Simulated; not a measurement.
Reactions of `[F][GeH2][AlH2]`.

Calculated with an electronic-structure code (gas phase, PBE0-D4/def2-TZVP geometries, no zero-point term in ΔE). CCSD(T)/CBS is the MP2 limit (def2-TZVPP, def2-QZVPP) plus CCSD(T) − MP2 in def2-TZVPP, frozen cores. This one scheme is used for every species. For Br, Ge, Se outer-core shells are correlated without core-valence functions, which leaves a few kJ/mol of doubt a bond. Scalar relativity is left out up to krypton. One conformer a species, not always the lowest.

```json
{"reaction": "`[F][GeH2][AlH2]` + `BN=CBCF` → `FC[BH][GeH2][AlH2]` + `BN=CF`", "MP2/CBS(def2) (kJ/mol)": "92", "CCSD(T)/CBS(def2) (kJ/mol)": "91"}
{"reaction": "`[F][GeH2][AlH2]` + `C[SiH](N)[SiH2]O` → `O[SiH2][GeH2][F]` + `C[SiH](N)[AlH2]`", "MP2/CBS(def2) (kJ/mol)": "14", "CCSD(T)/CBS(def2) (kJ/mol)": "13"}
{"reaction": "`[F][GeH2][AlH2]` + `N=C[SeH]` → `[AlH2]/[N]=C\\[SeH]` + `[F][GeH3]`", "MP2/CBS(def2) (kJ/mol)": "-88", "CCSD(T)/CBS(def2) (kJ/mol)": "-77"}
{"reaction": "`[F][GeH2][AlH2]` + HBr → `[F][GeH2][Br]` + `[AlH3]`", "MP2/CBS(def2) (kJ/mol)": "-68", "CCSD(T)/CBS(def2) (kJ/mol)": "-59"}
{"reaction": "`[F][GeH2][AlH2]` + `COB(O)Br` → `C[O][GeH2][AlH2]` + `OB(F)Br`", "MP2/CBS(def2) (kJ/mol)": "28", "CCSD(T)/CBS(def2) (kJ/mol)": "27"}
```

Largest T1 diagnostic: 0.015, for `BN=CBCF`.

Wall-clock times of runs on species here (2 to 14 atoms): PBE0-D4/def2-TZVPP single point (16 runs), 0.35 to 4.7 s each; PBE0-D4/def2-TZVP vibrational analysis (11 runs), 3.5 s to 3 min each. They ran on 2 to 4 threads of various AMD EPYC, Arm Neoverse and Intel Xeon processors (where recorded). Some hosts were shared, and the program was a development build.
